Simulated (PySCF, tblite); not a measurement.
Isomers of C2H9F3SSi3, one GFN2-xTB conformer each. Single-point energies are computed at PBE0/pcSseg-1 (PySCF, gas phase, no added dispersion term), electronic only.

Problem. Rank them by PBE0/pcSseg-1 energy, lowest first (kJ/mol).
A. `FC(F)(F)SC([SiH3])([SiH3])[SiH3]`
B. `[F:1][C:2]([F:3])([F:4])[SiH2:5][CH2:6][S:7][SiH2:8][SiH3:9]` with C2–Si5–C6–S7 180°, Si5–C6–S7–Si8 180°, C6–S7–Si8–Si9 180°

Solution. B (0.0), A (94.2).

As drawn, the lower has an Si–Si bond, which the higher lacks. GFN2-xTB itself gives, in the same order: 0.0, 70.8. Both levels put the same isomer lowest.

Problem. Which frontier levels, dipoles and rotational constants go with these structures?

Solution. 
| SMILES | HOMO (eV, PBE0/pcSseg-1) | LUMO (eV) | dipole (D) | A, B, C (MHz) |
| --- | --- | --- | --- | --- |
| FC(F)(F)[SiH2]CS[SiH2][SiH3] | -7.15 | -0.84 | 2.87 | 2887, 239.5, 232.2 |
| FC(F)(F)SC([SiH3])([SiH3])[SiH3] | -7.40 | -0.65 | 1.95 | 1205, 596.7, 586.2 |

Problem. What happens when harmonic zero-point energies from GFN2-xTB frequencies are added?

Solution. 
```csv
SMILES,ZPE (kJ/mol),electronic (kJ/mol),with ZPE (kJ/mol)
FC(F)(F)[SiH2]CS[SiH2][SiH3],256.8,0.0,0.0
FC(F)(F)SC([SiH3])([SiH3])[SiH3],245.0,94.2,82.3
```

The zero-point energies span 11.8 kJ/mol. The order is unchanged.

Wall-clock times with 18 atoms in the input: PBE0/pcSseg-1 NMR shielding in PySCF (2 runs), 1.7 to 1.8 min each. They ran on one thread of Arm Neoverse N1. The times give a sense of scale. The hosts were shared with other jobs.
